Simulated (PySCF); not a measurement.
Static response to an electric field

Compound: MoO2(CH2SiH3)2, C2H10MoO2Si2 (singlet state).
Structure used (PBE0-D3(BJ)/def2-SVP), in Å, numbered top down from 1:
```xyz
17
C2H10MoO2Si2 angstrom
Mo     0.389   -0.001    0.294
O      0.351    0.007    1.967
O      1.970   -0.008   -0.252
C     -0.532    1.730   -0.418
Si     0.268    3.384    0.025
H     -0.543    1.630   -1.521
H     -1.574    1.717   -0.045
H      0.315    3.546    1.507
H      1.653    3.432   -0.527
H     -0.527    4.508   -0.561
C     -0.551   -1.731   -0.396
Si     0.080   -3.382    0.272
H     -1.622   -1.630   -0.136
H     -0.445   -1.722   -1.497
H      1.554   -3.488    0.064
H     -0.227   -3.480    1.729
H     -0.588   -4.513   -0.445
```

Level: CAM-B3LYP/def2-SVPD (PySCF), static field, nuclei fixed, core orbitals frozen in the response. The polarisability tensor in these axes (au):

```
x   108.04   1.53   1.04
y     1.53 168.79  -2.06
z     1.04  -2.06 107.85
```

Give the principal values, the mean and the anisotropy Δα = √{½[(α1 − α2)² + (α2 − α3)² + (α1 − α3)²]}.

Principal values 106.79, 108.99 and 168.90 au; mean 128.23 au = 19.00 Å³ = 21.14 × 10⁻⁴⁰ C²·m²/J; Δα = 61.04 au (48 % of the mean).

What is the dipole moment, and where does it point?

(-3.13, 0.01, -2.34) D, 3.91 D in size, pointing from the negative to the positive side. Measured along this direction, the outermost atoms are O2 and O3 at the negative end and H13, H6 and H7 at the positive end.

Find the Langevin capture rate constant for H3+ (3.023 u) meeting this molecule (219.927 u), k = 2.342 × 10⁻⁹ cm³/s × √(α in Å³ / reduced mass in u).

The reduced mass is 2.98 u, so k = 5.91 × 10⁻⁹ cm³/s. The formula leaves out the permanent dipole, which adds to the capture rate.

What would n − 1 = 2πNα be for an ideal gas of these molecules at 350 K and 1 atm, electronic part alone?

N = p/kT = 2.0968 × 10¹⁹ cm⁻³, so n − 1 = 2π × N × 19.00 × 10⁻²⁴ cm³ = 2503 × 10⁻⁶ at long wavelengths.

Give the principal axes and the span of the nuclei along them.

Largest value along (0.02, 1.00, -0.03), where the nuclei span 9.02 Å; middle along (0.74, 0.00, 0.67), 2.99 Å; least along (-0.67, 0.04, 0.74), 2.80 Å. The response follows the extents in order.

How large is μ²/3kT at 400 K beside α?

In Gaussian units μ²/3kT = 92.31 Å³ against 19.00 Å³, a ratio of 4.86; the Debye molar polarisation (4π/3)N_A(α + μ²/3kT) is 280.8 cm³/mol, leaving out the vibrational part.

Geometry: PBE0-D3(BJ)/def2-SVP; no solvent, vibrations or thermal averaging. Atoms past krypton carry effective core potentials; spin–orbit coupling is left out.

Timing: the TDDFT CAM-B3LYP/def2-SVPD run behind this (17 atoms in its input) needed 4 min on one thread of Intel Xeon at 2.5 GHz, with a peak memory of 1.4 GiB. The host was shared, so the time is rough.
